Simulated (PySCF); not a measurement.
The multiplicity was assumed; other spin states weren't computed. def2 core potentials replace the inner electrons of W.

B3LYP has the VWN-RPA correlation part, as in Gaussian. Excitations are Tamm–Dancoff values on a coarser integration grid. The basis has no diffuse functions, so Rydberg states are missing or too high.

## C8H20O6W2 with the pieces (SMILES) C#C, C[O-] (charge 0, multiplicity 1)

These are B3LYP-D3(BJ)/def2-SVP // r2SCAN-D4/def2-SVP (PySCF) values and carry that method's errors.

```yaml
HOMO: -5.06 eV
dipole_moment: 0.091 e·Å
LUMO: -0.89 eV
HOMO–LUMO gap: 4.17 eV
S1 excitation (TDA): 2.73 eV
S1 oscillator strength: 0.000
T1 excitation (TDA): 2.17 eV
S1–T1 gap (TDA): 0.57 eV
total_energy: -24545.49 eV
cost: very roughly 2.6 core-hours
```

Bond lengths (Å): W1–W2 2.295, W1–O3 1.923, W1–O8 1.923, W1–O13 1.939, W2–O18 1.923, W2–O23 1.921, W2–O28 1.921, O3–C4 1.410, C4–H5 1.113, C4–H6 1.104, C4–H7 1.104, O8–C9 1.410, C9–H10 1.104, C9–H11 1.113, C9–H12 1.104, O13–C14 1.412, C14–H15 1.104, C14–H16 1.104, C14–H17 1.112, O18–C19 1.410, C19–H20 1.104, C19–H21 1.113, C19–H22 1.104, O23–C24 1.411, C24–H25 1.112, C24–H26 1.104, C24–H27 1.104, O28–C29 1.411, C29–H30 1.104, C29–H31 1.113, C29–H32 1.104, C33–C34 1.215, C33–H35 1.086, C34–H36 1.075. Bond angles (°): W2–W1–O3 99.8, W2–W1–O8 99.8, W2–W1–O13 99.3, O3–W1–O8 116.7, O3–W1–O13 117.5, O8–W1–O13 117.5, W1–W2–O18 100.3, W1–W2–O23 99.6, W1–W2–O28 99.6, O18–W2–O23 116.8, O18–W2–O28 116.8, O23–W2–O28 117.9, W1–O3–C4 121.0, O3–C4–H5 113.4, O3–C4–H6 109.9, O3–C4–H7 110.0, H5–C4–H6 107.5, H5–C4–H7 107.5, H6–C4–H7 108.4, W1–O8–C9 121.0, O8–C9–H10 109.9, O8–C9–H11 113.4, O8–C9–H12 110.0, H10–C9–H11 107.5, H10–C9–H12 108.4, H11–C9–H12 107.5, W1–O13–C14 121.0, O13–C14–H15 110.0, O13–C14–H16 110.0, O13–C14–H17 112.9, H15–C14–H16 108.5, H15–C14–H17 107.6, H16–C14–H17 107.6, W2–O18–C19 120.9, O18–C19–H20 110.0, O18–C19–H21 113.4, O18–C19–H22 110.0, H20–C19–H21 107.5, H20–C19–H22 108.4, H21–C19–H22 107.5, W2–O23–C24 121.4, O23–C24–H25 113.2, O23–C24–H26 109.6, O23–C24–H27 109.6, H25–C24–H26 107.6, H25–C24–H27 107.6, H26–C24–H27 109.0, W2–O28–C29 121.3, O28–C29–H30 109.6, O28–C29–H31 113.2, O28–C29–H32 109.6, H30–C29–H31 107.6, H30–C29–H32 109.0, H31–C29–H32 107.6, C34–C33–H35 179.9, C33–C34–H36 179.6.
